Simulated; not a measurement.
`[NH2][Zn][B](F)Cl` + `C=N` → `C=NB(F)Cl` + `[NH2][ZnH]` at 600 K and 1 bar (cleavage of the B–Zn bond).

Calculated with an electronic-structure code (gas phase, PBE0-D4/def2-TZVP geometries, no zero-point term in ΔE). CCSD(T)/CBS is the MP2 limit (def2-TZVPP, def2-QZVPP) plus CCSD(T) − MP2 in def2-TZVPP, frozen cores. This one scheme is used for every species. Scalar relativity is left out up to krypton. Each species was taken in one conformer, which may not be the lowest.

```csv
species,CCSD(T)/CBS energy (Eh),H − E (kJ/mol),S (J/(mol·K))
`[NH2][Zn][B](F)Cl`,-2418.75113,141.7,450.0
`C=N`,-94.52360,129.6,259.4
`C=NB(F)Cl`,-678.42235,148.5,383.6
`[NH2][ZnH]`,-1834.88092,113.5,307.4
```

H − E and S are ideal-gas, rigid-rotor, harmonic terms from PBE0-D4/def2-TZVP, for one conformer and one mirror image of each species. 1 Eh = 2625.50 kJ/mol, R = 8.31446 J/(mol·K).

Question: By hand: ΔE, ΔH, ΔS and ΔG.

Answer: ΔE = (-678.42235) + (-1834.88092) − (-2418.75113) − (-94.52360) = -0.02854 Eh = -74.9 kJ/mol. Δ(H − E) = 148.5 + 113.5 − 141.7 − 129.6 = -9.3, so ΔH = -84.2 kJ/mol. ΔS = 383.6 + 307.4 − 450.0 − 259.4 = -18.4 J/(mol·K). ΔG = -84.2 − 600 × (-18.4)/1000 = -73.2 kJ/mol.

Question: By hand: the equilibrium constant, and the temperature at which ΔG would vanish if ΔH and ΔS stayed fixed.

Answer: log₁₀ K = −ΔG/(RT ln 10) = 6.4. ΔG = 0 at ΔH/ΔS = 4576 K, far beyond where these terms or the molecules hold.

ΔH outweighs TΔS. A doubt of 5 kJ/mol in ΔE shifts log₁₀ K by 0.4 here. Other conformers and mirror images would add mixing entropy, several J/(mol·K) or more a flexible species. These are equilibria of isolated gas molecules and say nothing of rates. Largest T1 diagnostic: 0.016 (customary marks: 0.02 for closed shells, 0.045 for open ones).

Wall times of runs on species here (5 to 7 atoms): PBE0-D4/def2-TZVPP single point (4 runs), 0.8 to 3.5 s each on 2 to 4 threads; CCSD(T)/def2-QZVPP single point, 21 s on 2 threads; PBE0-D4/def2-TZVP relaxation (4 runs), 8.5 to 49 s each on 2 to 4 threads; PBE0-D4/def2-TZVP vibrational analysis (4 runs), 11 s to 1.9 min each on 2 to 4 threads. They ran on Arm Neoverse V1 or Arm Neoverse V2 (where recorded). Some hosts were shared, so the times are rough. The program was a development build.
